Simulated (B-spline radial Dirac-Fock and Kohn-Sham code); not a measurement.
These are calculated numbers from an atomic code on a B-spline grid; the model is multi-electron Dirac-Fock with separately optimised hole states, Breit and Lamb-shift corrections added in first order. Free neutral atoms.

**Question.** Order these X-ray lines by photon energy, lowest first.
A. Pd Lγ1
B. Ce Lβ1
C. Pm Lβ3
D. Sb Lβ7
E. At Mγ
F. Cd Lγ1

**Answer.** E (2912.2 eV), A (3330.0 eV), F (3719.0 eV), D (4125.7 eV), B (5262.2 eV), C (6072.8 eV).

**Question.** Order these X-ray lines by photon energy, lowest first.
A. Tb Kα2
B. Gd Kβ1
C. La Kβ2'
D. Re Kβ2''
E. Au Kα1
F. Lu Kα1

**Answer.** C (38719.2 eV), A (43741.8 eV), B (48687.8 eV), F (54065.0 eV), E (68800.4 eV), D (71147.5 eV).
